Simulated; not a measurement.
Starting geometry of a relaxation: [ZnH3]−, start shape: T-shaped.

```xyz
4

Zn    -0.3916     0.0000     0.0000
H     -0.3916     0.0000     1.5663
H     -0.3916     0.0000    -1.5663
H      1.1747     0.0000     0.0000
```
Charge -1, spin multiplicity 1.

Method: frozen-core CCSD(T)/def2-TZVPD, restricted as run.

After 7 energy evaluations the energy has fallen by 25.8 kcal/mol and the intended bonds are there, in a shape that is trigonal planar. The end point (D3h): minimum.

Final distances Zn1–H2 1.652 Å, Zn1–H3 1.652 Å, Zn1–H4 1.652 Å; angles at Zn1 120, 120, 120°.

Frozen core orbitals: 5, fewer than the noble-gas cores hold. Bonds are judged by distance (1.2 times the sum of covalent radii, 1.32 for bridging hydrogen, 1.5 where pieces are held stiffly; atoms across a flat four-ring of two O, N, S or halogen bridges, and doubly bridged s-block atoms, are not joined).
